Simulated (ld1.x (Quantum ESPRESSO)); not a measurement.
## W TM semilocal: all-electron and pseudo phase curves

* Element: W (Z = 74)
* Generator: ld1.x (Quantum ESPRESSO) 7.5
* Type: norm-conserving Troullier–Martins (semilocal form)
* Functional: PBE
* Relativity: scalar-relativistic
* Frozen core: [Xe] 4f14
* Valence charge: 6
* Reference configuration: 5d4 6s0 6p0 (charge +2)
* Partial waves: 6s (bound, empty): rc 1.85 bohr; 6p (bound, empty): rc 2.55 bohr; 5f channel at 0.45 Ry: rc 2.20 bohr; 5d (bound): rc 1.55 bohr
* Local potential: the d channel
* Core correction: Bessel-smoothed model core inside 1.50 bohr

The phase is arctan(r·u′/u) with u = r·R(r), unwrapped; energies in Ry, scanned from -3 to 5 Ry. A pole is an energy at which the radial function vanishes at the test radius. The pseudo phase is shifted by a multiple of π to meet the all-electron one at the reference energy, and phase errors are pseudo minus all-electron; the curves can meet again beyond the range given. Levels narrower than the energy grid can be missing from the lists of poles.

| channel | radius (bohr) | reference energy (Ry) | poles, all-electron | poles, pseudo | unbroken range about the reference energy with phases within 0.05 rad | phase error 1 Ry above the reference energy (rad) |
| --- | --- | --- | --- | --- | --- | --- |
| s | 2.76 | -1.42 | 0.56 | -0.51, 1.44 | below -0.8 | -0.372 |
| p | 2.76 | -0.96 | 2.12 | 0.99 | below -0.5 | -0.088 |
| d | 2.76 | -1.46 | -1.01, 4.81 | -1.01, 4.71 | the whole range | -0.000 |
| f | 2.76 | 0.45 | 2.32 | 2.30 | below 4.3 | -0.002 |

Phases in the f channel:

```
E (Ry)  all-electron  pseudo
 -3.00         1.355   1.353
 -2.52         1.334   1.333
 -2.04         1.306   1.305
 -1.56         1.267   1.266
 -1.08         1.206   1.205
 -0.60         1.099   1.098
 -0.12         0.856   0.855
  0.36         0.104   0.104
  0.84        -0.951  -0.952
  1.32        -1.326  -1.327
  1.80        -1.477  -1.479
  2.28        -1.564  -1.568
  2.76        -1.631  -1.636
  3.24        -1.695  -1.704
  3.72        -1.776  -1.793
  4.20        -1.911  -1.952
  4.68        -2.259  -2.414
```

Cost: the run behind this took 2.8 s on one thread (processor not recorded).
